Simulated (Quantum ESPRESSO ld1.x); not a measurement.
Species: the americium ion Am36+. Configuration: [Kr] 4d10 4f13. Calculated with ld1.x of Quantum ESPRESSO 7.5: scalar-relativistic Kohn-Sham, LDA (Slater exchange, VWN5 correlation), spin-polarised, spherical densities, point nucleus; open shells are filled with parallel spins first.

Normalised radial functions P(r) = r R(r), r in bohr:

```
   r/bohr * 4p up, o 4d down, + 4f down (the largest magnitude, 2.03, reaches the edge; | marks zero, & curves that meet)
0.0006716                             &
0.0008537                             &
 0.001094                             &
 0.001391                             &
 0.001768                             &
 0.002248                             &*
  0.00288                             &*
 0.003662                             &*
 0.004655                             & *
 0.005917                             &  *
 0.007522                             &   *
  0.00964                             &    *
  0.01225                             +o     *
  0.01558                             +o       *
   0.0198                             + o       *
  0.02538                             +  o        *
  0.03226                             +    o     *
  0.04101                             |+      o*
  0.05214                             | +*       o
  0.06628                        *    |  +           o
  0.08493                *            |     +         o
    0.108            *                |         +   o
   0.1373                 *           |     o        +
   0.1745                       o     |*                  +
   0.2236          o                  |                 *     +
   0.2843   o                         |                        + *
   0.3614     o                       |                    +   *
   0.4594            o                |              +*
    0.584                     o       |      *+
   0.7484                           o | *+
   0.9513                             &+
```

4p up: eigenvalue -2301.2 eV, 2 radial nodes at r = 0.0580, 0.171 bohr, <r> = 0.322 bohr, 90 % of the charge inside 0.463 bohr. 4d down: eigenvalue -1929.5 eV, 1 radial node at r = 0.156 bohr, <r> = 0.330 bohr, 90 % of the charge inside 0.485 bohr. 4f down: eigenvalue -1550.1 eV, 0 radial nodes, <r> = 0.315 bohr, 90 % of the charge inside 0.479 bohr.

Time and hardware: the calculation behind this took 0.87 s (wall time) on one thread (processor not recorded).
